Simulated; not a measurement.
Valence configurations of Fr (all share [Rn]). All-electron calculation, scalar-relativistic Kohn-Sham, PBEsol, spin-polarised, spherical densities, finite nucleus; open shells are filled with parallel spins first (spin-orbit coupling, left out, can overturn this in heavy ions); Fermi nuclear charge, rms radius 5.6951 fm. Program: a radial shooting solver on a logarithmic mesh with Libxc functionals. Energies are relative to 7s1; eigenvalues in eV for spin up.

[
 {"valence": "7s1", "E (eV)": "0.000", "moment (Bohr magnetons)": "1", "e(5f)": "-", "e(7p)": "-", "e(7s)": "-2.384"},
 {"valence": "7p1", "E (eV)": "1.634", "moment (Bohr magnetons)": "1", "e(5f)": "-", "e(7p)": "-1.386", "e(7s)": "-"},
 {"valence": "5f1", "E (eV)": "3.163", "moment (Bohr magnetons)": "1", "e(5f)": "-0.464", "e(7p)": "-", "e(7s)": "-"},
 {"valence": "7s0.5 7p0.5", "E (eV)": "0.834", "moment (Bohr magnetons)": "1", "e(5f)": "-", "e(7p)": "-1.082", "e(7s)": "-2.718"}
]

NIST lists [Rn] 7s1 as the ground configuration; this level of theory agrees among the configurations tried. The energies are those of spherical high-spin densities, not of single terms. No valid solution was reached for [Rn] 5f0.5 7s0.5; [Rn] 6d1.

Timing: 6 timed runs behind this (2 unconverged or failed) lasted 0.29 to 3 s of wall time each (median 0.39 s), on one thread (processor not recorded).
